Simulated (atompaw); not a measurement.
Pseudopotential generation for magnesium: PAW (atompaw), PBEsol, scalar-relativistic.

atompaw 4.2.0.5 was run on this input:

```
Mg 12
GGA-PBESOL scalarrelativistic loggrid 1500 logderivrange -2 5 176
3 3 0 0 0 0
3 1 0
0 0 0
c
c
v
c
v
1
3.00 2.80 2.75 2.60
y
0.9
n
y
0.55
n
custom rrkj gramschmidtortho sinc
bessel
3.00
3.00
3.00
3.00
PWSCFOUT
UPFDX 0.0125d0 UPFXMIN -7.d0 UPFZMESH 12.d0
END
```

Command:

```bash
atompaw < Mg.input > Mg.log
```

Output (summary file):

```
Completed calculations for Mg (AE)

 Exchange-correlation type: GGA, Perdew-Burke-Ernzerhof modified (PBEsol)

 Radial integration grid is logarithmic
 r0 =   6.5145318E-04 h =   7.8174382E-03   n =      1500 rmax =   8.0000000E+01

 Scalar relativistic calculation

 AEatom converged in  30 iterations
   nz     =  12.00
   delta  =       2.445662254145E-15

 All Electron Orbital energies:
  n  l      occupancy      energy
  1  0      2.0000000E+00 -9.2361483E+01
  2  0      2.0000000E+00 -5.8500054E+00
  3  0      2.0000000E+00 -3.4392983E-01
  2  1      6.0000000E+00 -3.4214403E+00
  3  1      0.0000000E+00 -9.5941070E-02

 Total energy
   Total                    :     -399.68075703286763

 ---
 Completed calculations for Mg (SC)

 Exchange-correlation type: GGA, Perdew-Burke-Ernzerhof modified (PBEsol)

 Radial integration grid is logarithmic
 r0 =   6.5145318E-04 h =   7.8174382E-03   n =      1500 rmax =   8.0000000E+01

 Scalar relativistic calculation

 SCatom converged in   3 iterations
   nz     =  12.00
   delta  =       1.236553175762E-17

 Valence Electron Orbital energies:
  n  l      occupancy      energy
   3  0      2.0000000E+00 -3.4392984E-01
   3  1      0.0000000E+00 -9.5941070E-02

 Total energy
   Total                    :     -399.68075703494389
   Valence                  :      -32.59286131386030

 PAW parameters:
       lmax =            1
         rc =    2.9996439433990512
        irc =         1080
   rc_shape =    2.8177538905063462
    rc_vloc =    2.7524248153190611
    rc_core =    2.6058186691693739
   Vloc: truncated form - Vps(r)=A.sin(qr)/r for r<rc
   Projector type: RRKJ pseudization + Gram-Schmidt ortho.
   Sinc^2 compensation charge shape zeroed at   2.8178E+00

 Number of basis functions     4
 No.   n  nodes  l      Energy         Cp coeff         Occ
  1    3    2    0   -0.3439298E+00  0.1000000E+01  0.2000000E+01
  2  999    3    0    0.9000000E+00  0.1496002E+00  0.0000000E+00
  3    3    1    1   -0.9594107E-01  0.1000000E+01  0.0000000E+00
  4  999    2    1    0.5500000E+00  0.2056340E+00  0.0000000E+00

 Eigenvalues of overlap operator (in the basis of projectors):
    1        2.08269342E-02
    2        8.25915578E-01
    3        1.16573424E+00
    4        1.40306144E+01

 Orbital leakage outside PAW augmentation regions
   orb  is_core?  %out_of_sphere
   1 0    T           0.00
   2 0    T           0.00
   3 0    F          48.71
   2 1    T           0.02
   3 1    F          76.93

 Summary of PAW energies
   Total valence energy     :    -32.59286263169723
   Smooth energy            :      0.77881907666646
   One center               :    -33.37168170836369
   Smooth kinetic           :      0.51413682076691
   Vloc energy              :      0.35650885493325
   Smooth exch-corr         :     -0.87080716522318
   One-center xc            :    -30.88807088530699
```

The run took about 1.9 s on one core of a shared server CPU.
